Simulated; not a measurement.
Results of a calculation; reference values are marked as such.
Rg I, configuration [Rn] 5f14 6d8 7s1 7p2 (a chosen configuration; the ground configuration is not known). Code: a radial shooting solver on a logarithmic mesh with Libxc functionals. Model: Dirac Kohn-Sham, PBE, spin-unpolarised, spherical densities, point nucleus; open shells fill j = l - 1/2 first.

Normalised radial functions P(r) = r R(r) (large component), r in bohr:

r	5f5/2	5f7/2	7p1/2
0.001702	0.0000	0.0000	0.0183
0.002381	0.0000	0.0000	0.0235
0.003305	0.0000	0.0000	0.0302
0.004625	0.0001	0.0000	0.0390
0.006421	0.0002	0.0001	0.0495
0.008985	0.0005	0.0003	0.0613
0.01257	0.0015	0.0011	0.0710
0.01745	0.0044	0.0034	0.0722
0.02442	0.0129	0.0105	0.0550
0.0339	0.0351	0.0300	0.0119
0.04744	0.0909	0.0807	-0.0527
0.06586	0.2065	0.1887	-0.0976
0.09216	0.4100	0.3845	-0.0624
0.1279	0.6474	0.6221	0.0582
0.179	0.7418	0.7346	0.1345
0.2505	0.4116	0.4390	0.0068
0.3478	-0.3518	-0.2979	-0.1769
0.4866	-1.1181	-1.0731	-0.0832
0.6756	-1.2921	-1.2848	0.2135
0.9453	-0.8990	-0.9221	0.2515
1.312	-0.4131	-0.4390	-0.0956
1.836	-0.1190	-0.1326	-0.4955
2.549	-0.0212	-0.0252	-0.6322
3.567	-0.0019	-0.0024	-0.5075
4.992	-0.0001	-0.0001	-0.2827
6.929	0.0000	0.0000	-0.1101
9.697	0.0000	0.0000	-0.0253
13.46	0.0000	0.0000	-0.0031

5f5/2: eigenvalue -70.897 eV, 1 radial node at r = 0.303 bohr, <r> = 0.723 bohr, 90 % of the charge inside 1.09 bohr. 5f7/2: eigenvalue -65.077 eV, 1 radial node at r = 0.309 bohr, <r> = 0.741 bohr, 90 % of the charge inside 1.12 bohr. 7p1/2: eigenvalue -4.177 eV, 5 radial nodes at r = 0.0363, 0.111, 0.253, 0.535, 1.22 bohr, <r> = 3.15 bohr, 90 % of the charge inside 4.79 bohr.

Time and hardware: the run behind this needed 0.19 s (wall time) on one thread (processor not recorded).
